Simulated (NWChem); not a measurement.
System: BH₄OF; SMILES of its parts BF.O

NWChem input:

```
start job
memory heap 200 mb stack 900 mb global 1100 mb
geometry units angstroms noautosym nocenter noautoz
  B     -0.690359     0.307182     0.000000
  H     -1.300781     0.209831     1.051038
  H     -1.300781     0.209831    -1.051038
  F      0.338168     1.219713     0.000000
  O      0.165701    -1.176419     0.000000
  H      0.748850    -1.172157     0.773098
  H      0.748850    -1.172157    -0.773098
end
basis spherical
  B library 6-31g*
  H library 6-31g*
  F library 6-31g*
  O library 6-31g*
end
dft
  xc hfexch
  iterations 150
  mulliken
end
task dft energy
esp
  recalculate
  probe 0.07
  range 0.3
  factor 1.0
  spacing 0.02
end
task esp
```

Excerpt of the output:

```
             Northwest Computational Chemistry Package (NWChem) 7.3.0
             --------------------------------------------------------

                             Geometry "geometry" -> ""
                             -------------------------

 Output coordinates in angstroms (scale by  1.889725989 to convert to a.u.)

  No.       Tag          Charge          X              Y              Z
 ---- ---------------- ---------- -------------- -------------- --------------
    1 B                    5.0000    -0.69035900     0.30718200     0.00000000
    2 H                    1.0000    -1.30078100     0.20983100     1.05103800
    3 H                    1.0000    -1.30078100     0.20983100    -1.05103800
    4 F                    9.0000     0.33816800     1.21971300     0.00000000
    5 O                    8.0000     0.16570100    -1.17641900     0.00000000
    6 H                    1.0000     0.74885000    -1.17215700     0.77309800
    7 H                    1.0000     0.74885000    -1.17215700    -0.77309800

 Effective nuclear repulsion energy (a.u.)      74.1882218267

  xc_inp: hfexch multiplicative factor not found.

                                 NWChem DFT Module
                                 -----------------

 Summary of "ao basis" -> "ao basis" (spherical)
 ------------------------------------------------------------------------------
       Tag                 Description            Shells   Functions and Types
 ---------------- ------------------------------  ------  ---------------------
 B                           6-31g*                  6       14   3s2p1d
 H                           6-31g*                  2        2   2s
 F                           6-31g*                  6       14   3s2p1d
 O                           6-31g*                  6       14   3s2p1d

            General Information
            -------------------
          SCF calculation type: DFT
          Wavefunction type:  closed shell.
          No. of atoms     :     7
          No. of electrons :    26
           Alpha electrons :    13
            Beta electrons :    13
          Charge           :     0
          Spin multiplicity:     1
          Use of symmetry is: off; symmetry adaption is: off
          Maximum number of iterations: 150
          AO basis - number of functions:    50
                     number of shells:    26
          Convergence on energy requested:  1.00D-06
          Convergence on density requested:  1.00D-05
          Convergence on gradient requested:  5.00D-04

              XC Information
              --------------
                     Hartree-Fock (Exact) Exchange  1.000

      Superposition of Atomic Density Guess
      -------------------------------------

 Sum of atomic energies:        -200.64570290

      Non-variational initial energy
      ------------------------------

 Total energy =    -201.522389
 1-e energy   =    -423.624751
 2-e energy   =     147.914140
 HOMO         =      -0.353868
 LUMO         =       0.093139

     ---------------------------------------------
      Total Density - Mulliken Population Analysis
     ---------------------------------------------

    Atom       Charge   Shell Charges
 -----------   ------   -------------------------------------------------------
    1 B    5     4.51   2.00  0.58  1.06  0.43  0.34  0.09
    2 H    1     1.10   0.51  0.59
    3 H    1     1.10   0.51  0.59
    4 F    9     9.55   2.00  0.95  3.48  0.99  2.12  0.01
    5 O    8     8.84   2.00  0.91  3.01  0.90  2.00  0.02
    6 H    1     0.45   0.35  0.10
    7 H    1     0.45   0.35  0.10

   convergence    iter        energy       DeltaE   RMS-Dens  Diis-err
 ---------------- ----- ----------------- --------- --------- ---------
 d= 0,ls=0.0,diis     1   -201.2820311230 -2.75D+02  9.25D-03  4.37D-01
 d= 0,ls=0.0,diis     2   -201.3289756632 -4.69D-02  2.87D-03  9.37D-02
 d= 0,ls=0.0,diis     3   -201.3366137457 -7.64D-03  9.29D-04  4.52D-03
 d= 0,ls=0.0,diis     4   -201.3372784698 -6.65D-04  2.36D-04  1.19D-04
 d= 0,ls=0.0,diis     5   -201.3373068698 -2.84D-05  6.04D-05  1.06D-05
  Resetting Diis
 d= 0,ls=0.0,diis     6   -201.3373088007 -1.93D-06  2.15D-05  2.01D-06
 d= 0,ls=0.0,diis     7   -201.3373090915 -2.91D-07  4.08D-06  4.29D-08

         Total DFT energy =     -201.337309091459
      One electron energy =     -425.823518395485
           Coulomb energy =      173.989156686430
    Exchange-Corr. energy =      -23.691169209123
 Nuclear repulsion energy =       74.188221826720

 Numeric. integr. density =        0.000000000000

                       DFT Final Molecular Orbital Analysis
                       ------------------------------------

 Vector   11  Occ=2.000000D+00  E=-5.855495D-01
              MO Center=  4.8D-02,  2.1D-01,  7.9D-16, r^2= 2.2D+00
   Bfn.  Coefficient  Atom+Function         Bfn.  Coefficient  Atom+Function
  ----- ------------  ---------------      ----- ------------  ---------------
    22      0.461981  4 F  py                36      0.357515  5 O  py
    26      0.339153  4 F  py                40      0.273147  5 O  py
    35      0.169799  5 O  px                 3     -0.144744  1 B  px
    39      0.115152  5 O  px                21     -0.089506  4 F  px
    25     -0.074082  4 F  px                15      0.072713  2 H  s

 Vector   12  Occ=2.000000D+00  E=-5.179939D-01
              MO Center= -7.2D-01,  1.7D-01, -1.9D-14, r^2= 2.1D+00
   Bfn.  Coefficient  Atom+Function         Bfn.  Coefficient  Atom+Function
  ----- ------------  ---------------      ----- ------------  ---------------
    21      0.279789  4 F  px                36     -0.240640  5 O  py
     3     -0.230449  1 B  px                25      0.210755  4 F  px
    16      0.197443  2 H  s                 18      0.197443  3 H  s
    40     -0.195858  5 O  py                15      0.179190  2 H  s
    17      0.179190  3 H  s                  2      0.164834  1 B  s

 Vector   13  Occ=2.000000D+00  E=-4.276313D-01
              MO Center= -9.3D-01,  3.5D-01,  8.0D-15, r^2= 1.9D+00
   Bfn.  Coefficient  Atom+Function         Bfn.  Coefficient  Atom+Function
  ----- ------------  ---------------      ----- ------------  ---------------
     5      0.360740  1 B  pz                16      0.328775  2 H  s
    18     -0.328775  3 H  s                 23     -0.265602  4 F  pz
    15      0.228950  2 H  s                 17     -0.228950  3 H  s
    27     -0.222802  4 F  pz                37     -0.056737  5 O  pz
     9      0.047626  1 B  pz                13      0.044327  1 B  d  1

 Vector   14  Occ=0.000000D+00  E= 1.596953D-01
              MO Center=  8.0D-01, -1.1D+00, -3.5D-14, r^2= 2.8D+00
   Bfn.  Coefficient  Atom+Function         Bfn.  Coefficient  Atom+Function
  ----- ------------  ---------------      ----- ------------  ---------------
    38      1.156381  5 O  s                 48     -0.935796  6 H  s
    50     -0.935796  7 H  s                 39      0.442381  5 O  px
     6      0.208900  1 B  s                 35      0.200640  5 O  px
     7     -0.172890  1 B  px                34      0.129558  5 O  s
    16     -0.100919  2 H  s                 18     -0.100919  3 H  s

 Vector   15  Occ=0.000000D+00  E= 2.423522D-01
              MO Center=  8.9D-01, -1.2D+00,  1.7D-14, r^2= 2.7D+00
   Bfn.  Coefficient  Atom+Function         Bfn.  Coefficient  Atom+Function
  ----- ------------  ---------------      ----- ------------  ---------------
    48      1.339415  6 H  s                 50     -1.339415  7 H  s
    41     -0.809683  5 O  pz                37     -0.332607  5 O  pz
    47      0.084714  6 H  s                 49     -0.084714  7 H  s
     5     -0.047756  1 B  pz                23     -0.031065  4 F  pz

[...]

                     NWChem Electrostatic Potential Fit Module
                     -----------------------------------------

 Atom parameters

 Number of atoms is                                    7
 Number of basis functions is                         50

 Grid parameters

 Maximum number of grid points is                  31379
 Number of grid points is                          31378
 Grid range                                     0.300000 nm
 Grid spacing                                   0.020000 nm
 Probe radius                                   0.070000 nm
 Atom radius factor                             1.000000

 Atomic radii

    1    0.100000
    5    0.158000
    8    0.136000
    9    0.128000
 FASTESP  F
  using M.O. file = ./job.movecs

    Atom              Coordinates                           Charge

                                                  ESP

    1 B    -0.069036    0.030718    0.000000    0.642882
    2 H    -0.130078    0.020983    0.105104   -0.225266
    3 H    -0.130078    0.020983   -0.105104   -0.223499
    4 F     0.033817    0.121971    0.000000   -0.424948
    5 O     0.016570   -0.117642    0.000000   -0.682711
    6 H     0.074885   -0.117216    0.077310    0.457249
    7 H     0.074885   -0.117216   -0.077310    0.456293
                                            ------------
                                               -0.000000

 Dipole moment                                  1.677224

 Quadrupole moment Qxx                          2.658911
                   Qyy                         -5.603592
                   Qzz                          2.944681

 RMS deviation kJ/mol                           0.065299

 RRMS %                                        13.883231
```

Level: Hartree-Fock/6-31G* (spherical d). Coordinates come from a PBE0/def2-SVP optimisation.
